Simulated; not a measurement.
The same hydrolysis along the group F, Cl, Br.

Program: an electronic-structure code. Geometries: PBE0-D4/def2-TZVP. ΔE: electronic, gas phase. CBS: MP2 limit from def2 TZ/QZ plus the TZ coupled-cluster correction, frozen cores. This one scheme is used for every species. For Br outer-core shells are correlated without core-valence functions, which leaves a few kJ/mol of doubt a bond. Scalar relativity is left out up to krypton. One conformer a species, not always the lowest.

```json
{"reaction": "`Fc1ccsc1` + H₂O → `Oc1ccsc1` + H–F", "CCSD/CBS(def2) (kJ/mol)": "-13"}
{"reaction": "`Clc1ccsc1` + H₂O → `Oc1ccsc1` + HCl", "CCSD/CBS(def2) (kJ/mol)": "12"}
{"reaction": "`Brc1ccsc1` + H₂O → `Oc1ccsc1` + HBr", "CCSD/CBS(def2) (kJ/mol)": "20"}
```

Q: Give the CCSD(T)/CBS values in the same order. (Estimate.)

A: the program gave: -14, 15, 23 kJ/mol.

Largest T1 diagnostic: 0.013, for `Oc1ccsc1`.

Wall-clock times of runs on species here: PBE0-D4/def2-TZVP vibrational analysis (8 runs), 0.8 s to 3.9 min each. They ran on 2 to 4 threads of various AMD EPYC, Arm Neoverse and Intel Xeon processors (where recorded), plus one NVIDIA H100 GPU for one of the runs. Some shared hosts and GPUs; development build.
